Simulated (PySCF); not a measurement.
BeCl$_{2}$, triplet, geometry from GFN2-xTB (such geometries of metal compounds can be far from the true shape) (a higher spin typed on purpose: for a closed-shell molecule this is an excited state).

The PySCF input:
```python
from pyscf import gto, scf, dft

mol = gto.M(
    atom='''
Be    0.858522   -0.707640    0.714230
Cl    0.828096    0.311750   -0.974438
Cl   -1.030102   -0.145246    0.806384
''',
    basis='6-31g',
    charge=0,
    spin=2,
    verbose=4,
)

mf = dft.UKS(mol)
mf.xc = 'r2scan'
mf.kernel()
```

Task: What HOMO energy does R2SCAN/6-31G (PySCF) give?

Result: -4.79 eV

Task: Estimate the number of basis functions that R2SCAN/6-31G returns for this input.

Result: 35

Task: Predict the total energy from R2SCAN/6-31G.

Result: -934.985150 Ha

Task: Predict the <S^2> from R2SCAN/6-31G.

Result: 2.002

These values belong to the state on which the SCF converged, which isn't shown to be the lowest.
